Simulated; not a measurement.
Reactions of C2H8BNO (`CBNCO`).

Computed with an electronic-structure code on PBE0-D4/def2-TZVP structures; ΔE is electronic, products minus reactants. CCSD(T)/CBS is the MP2 limit (def2-TZVPP, def2-QZVPP) plus CCSD(T) − MP2 in def2-TZVPP, frozen cores. This one scheme is used for every species, atoms too. Functionals use def2-TZVPP. No spin–orbit coupling; open shells (•) take unrestricted orbitals. Spin–orbit coupling would lower the free atoms: a little for B, C, O. Bonds to Ge are less sure, by a few kJ/mol each and by 10 to 20 or more in all where they break to atoms, as the def2 sets lack core-valence functions. Scalar relativity is left out up to krypton. One conformer a species, not always the lowest.

```json
{"reaction": "`CBNCO` + H₂ → `CBNC` + H₂O", "r2SCAN-D4 (kJ/mol)": "-74", "B2PLYP (kJ/mol)": "-80", "ωB97X-V (kJ/mol)": "-74", "CCSD(T)/CBS(def2) (kJ/mol)": "-83"}
{"reaction": "`CBNCO` → B• + 2 C• + 8 H• + N• + O•", "r2SCAN-D4 (kJ/mol)": "5023", "B2PLYP (kJ/mol)": "4977", "ωB97X-V (kJ/mol)": "5025", "CCSD(T)/CBS(def2) (kJ/mol)": "5006"}
{"reaction": "`CBNCO` + `C[NH][AlH2]` → `C[N](C)[AlH2]` + `BNCO`", "r2SCAN-D4 (kJ/mol)": "75", "B2PLYP (kJ/mol)": "73", "ωB97X-V (kJ/mol)": "71", "CCSD(T)/CBS(def2) (kJ/mol)": "73"}
{"reaction": "`CBNCO` + H₂ → `BNCO` + CH₄", "r2SCAN-D4 (kJ/mol)": "-21", "B2PLYP (kJ/mol)": "-29", "ωB97X-V (kJ/mol)": "-25", "CCSD(T)/CBS(def2) (kJ/mol)": "-23"}
{"reaction": "`CBNCO` + `C1N[SiH2]O1` → `OCN1CO[SiH2]1` + `CBN`", "r2SCAN-D4 (kJ/mol)": "-7", "B2PLYP (kJ/mol)": "-6", "ωB97X-V (kJ/mol)": "-6", "CCSD(T)/CBS(def2) (kJ/mol)": "-5"}
{"reaction": "`CBNCO` + `C[Si]O` → `CO[Si]C` + `BNCO`", "r2SCAN-D4 (kJ/mol)": "100", "B2PLYP (kJ/mol)": "96", "ωB97X-V (kJ/mol)": "95", "CCSD(T)/CBS(def2) (kJ/mol)": "100"}
{"reaction": "`CBNCO` + `[CH3][Al]([F])[GeH3]` → `C[BH][Al]([CH3])[F]` + `OC[NH][GeH3]`", "r2SCAN-D4 (kJ/mol)": "223", "B2PLYP (kJ/mol)": "219", "ωB97X-V (kJ/mol)": "211", "CCSD(T)/CBS(def2) (kJ/mol)": "215"}
{"reaction": "`CBNCO` → `CB(O)CN`", "r2SCAN-D4 (kJ/mol)": "-51", "B2PLYP (kJ/mol)": "-47", "ωB97X-V (kJ/mol)": "-48", "CCSD(T)/CBS(def2) (kJ/mol)": "-52"}
{"reaction": "`CBNCO` + HCl → `OCNBCl` + CH₄", "r2SCAN-D4 (kJ/mol)": "-86", "B2PLYP (kJ/mol)": "-85", "ωB97X-V (kJ/mol)": "-83", "CCSD(T)/CBS(def2) (kJ/mol)": "-81"}
{"reaction": "`CBNCO` + `[SiH3]S` → `BC` + `OCN[SiH2]S`", "r2SCAN-D4 (kJ/mol)": "90", "B2PLYP (kJ/mol)": "92", "ωB97X-V (kJ/mol)": "87", "CCSD(T)/CBS(def2) (kJ/mol)": "87"}
```

Largest T1 diagnostic: 0.014, for `CO[Si]C`.

Wall-clock times of runs on species here (2 to 13 atoms): PBE0-D4/def2-TZVPP single point (22 runs), 0.05 to 6 s each on 2 to 4 threads, plus one NVIDIA H100 GPU for one of the runs; CCSD(T)/def2-QZVPP single point (7 runs), 0.15 to 17 s each on 2 threads, plus one NVIDIA H100 GPU for 3 of the runs; PBE0-D4/def2-TZVP relaxation (22 runs), 0.15 s to 2.2 min each on 2 to 4 threads, plus one NVIDIA H100 GPU for one of the runs; PBE0-D4/def2-TZVP vibrational analysis (16 runs), 0.15 s to 5.2 min each on 2 to 4 threads. They ran on various AMD EPYC and Arm Neoverse processors (where recorded). Some hosts and some GPUs were shared, so the times are rough. The program was a development build.
